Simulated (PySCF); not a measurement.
# Pauling's electronegativity from computed bond energies: partners of Rb

CCSD(T) in PySCF with def2-SVP on every atom (core potentials on Rb, Cs, At), for the lowest determinant that a PBE0 search found; no spin–orbit coupling. De of Rb2 is 0.35 eV.

| B | De(B₂) (eV) | De(RbB) (eV) |
| --- | --- | --- |
| K | 0.51 | 0.46 |
| F | 1.27 | 3.95 |
| Cs | 0.35 | 0.36 |
| At | 1.36 | 2.87 |

Question: With Δ = De(RbB) − [De(Rb₂) + De(B₂)]/2, give Δ and the electronegativity difference √(Δ/eV).

Answer: 

```tsv
B	Δ (eV)	√Δ
K	0.03	0.17
F	3.14	1.77
Cs	0.01	0.10
At	2.02	1.42
```

The rule was made for single bonds and measured bond energies; here it is fed with computed well depths. With the arithmetic mean Δ turns negative when the two homonuclear bonds differ much, as for alkali hydrides.

Correlated steps freeze the inner cores (0 to 10 orbitals); shallow outer-core shells are correlated. Weak bonds: Cs2, CsRb, KRb, Rb2. Basis-set superposition, not corrected here, can be much of De in a small basis, most of all at correlated wavefunction levels. Spin–orbit coupling is left out, which matters for elements this heavy, above all for dissociation energies. Where the molecule has an RHF reference, its open-shell atoms are computed with UHF.
